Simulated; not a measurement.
Input (PBE/def2-TZVP):

Input:
```yaml
crystal:
  periodic: [false, false, false]
  atoms:
    - {symbol: Be, position_ang: [-0.00000000, -0.00000000, -1.33525805]}
    - {symbol: H, position_ang: [-0.00000000, -0.00000000, -2.65794029]}
    - {symbol: Cl, position_ang: [0.00000000, 0.00000000, 0.47052779]}
basis:
  gaussian:
    orbitals: def2-TZVP
hamiltonian:
  xc: {name: PBE}
relax: {f_tol: 0.003, max_steps: 100}
```

End of the output:

```
mean field evaluation 1: about -12935.0576 eV, gradient 1.7e1 eV
mean field evaluation 2: about -12935.2526 eV, gradient 1.7e1 eV
mean field evaluation 4: about -12935.9279 eV, gradient 1.1e0 eV
mean field evaluation 8: about -12935.9292 eV, gradient 3.4e-2 eV
mean field -12935.92918447 eV, -475.3866292416 hartree, gradient 7.2e-6 eV, S^2 0.000000; 0 other end points of the search recorded, 0 dependent functions left out
the calculation of the forces begins
reference -12935.92923029 eV, -475.3866309253 hartree; 11, 11 occupied and 51, 51 virtual orbitals, 441 factors
relax step   1: F+E_penalty+E_count = -12935.92918447 eV  Δ(F+E_penalty+E_count) = +0.000e0 eV  max|allowed force component| = 2.183e-1 eV/Å  Δτ_max = 0.0000 Å  (23 SCF iters, accepted)
these checks for a lower state are left out or cut short: starts, cluster_reference, orbital_swaps, neighbouring_geometries, increment
integrals: 0.01 GiB planned
441 factors; their error is unknown
mean field: 0.10 GiB planned
mean field evaluation 16: about -12935.9327 eV, gradient 2.7e-1 eV
mean field -12935.93069711 eV, -475.3866848301 hartree, gradient 1.0e-5 eV, S^2 0.000000; 0 other end points of the search recorded, 0 dependent functions left out
the calculation of the forces begins
reference -12935.93074283 eV, -475.3866865103 hartree; 11, 11 occupied and 51, 51 virtual orbitals, 441 factors
relax step   2: F+E_penalty+E_count = -12935.93069711 eV  Δ(F+E_penalty+E_count) = -1.513e-3 eV  max|allowed force component| = 5.876e-2 eV/Å  Δτ_max = 0.0074 Å  (24 SCF iters, accepted)
these checks for a lower state are left out or cut short: starts, cluster_reference, orbital_swaps, neighbouring_geometries, increment
integrals: 0.01 GiB planned
441 factors; their error is unknown
mean field: 0.10 GiB planned
mean field -12935.93085223 eV, -475.3866905304 hartree, gradient 1.6e-5 eV, S^2 0.000000; 0 other end points of the search recorded, 0 dependent functions left out
the calculation of the forces begins
reference -12935.93089789 eV, -475.3866922086 hartree; 11, 11 occupied and 51, 51 virtual orbitals, 441 factors
relax step   3: F+E_penalty+E_count = -12935.93085223 eV  Δ(F+E_penalty+E_count) = -1.551e-4 eV  max|allowed force component| = 1.081e-2 eV/Å  Δτ_max = 0.0032 Å  (21 SCF iters, accepted)
these checks for a lower state are left out or cut short: starts, cluster_reference, orbital_swaps, neighbouring_geometries, increment
integrals: 0.01 GiB planned
441 factors; their error is unknown
mean field: 0.10 GiB planned
mean field evaluation 32: about -12935.9309 eV, gradient 1.2e-5 eV
mean field -12935.93085482 eV, -475.3866906257 hartree, gradient 1.2e-5 eV, S^2 0.000000; 0 other end points of the search recorded, 0 dependent functions left out
the calculation of the forces begins
reference -12935.93090047 eV, -475.3866923035 hartree; 11, 11 occupied and 51, 51 virtual orbitals, 441 factors
relax step   4: F+E_penalty+E_count = -12935.93085482 eV  Δ(F+E_penalty+E_count) = -2.592e-6 eV  max|allowed force component| = 1.395e-3 eV/Å  Δτ_max = 0.0003 Å  (17 SCF iters, accepted)
integrals: 0.01 GiB planned
441 factors; their error is unknown
mean field: 0.10 GiB planned
mean field -12935.93085482 eV, -475.3866906257 hartree, gradient 1.2e-5 eV, S^2 0.000000; 1 other end points of the search recorded, 0 dependent functions left out
the calculation of the forces begins
reference -12935.93090047 eV, -475.3866923035 hartree; 11, 11 occupied and 51, 51 virtual orbitals, 441 factors
Total energy: -12935.93090047 eV, -475.3866923035 hartree
Atom 0 at    -0.000000     0.000000    -1.331783 Å, force    -0.000000     0.000000    -0.001395 eV/Å
Atom 1 at     0.000000    -0.000000    -2.668673 Å, force     0.000000    -0.000000     0.000404 eV/Å
Atom 2 at     0.000000    -0.000000     0.477786 Å, force     0.000000    -0.000000     0.000991 eV/Å
Dipole moment:     0.000000    -0.000000    -0.050110 e Å
```
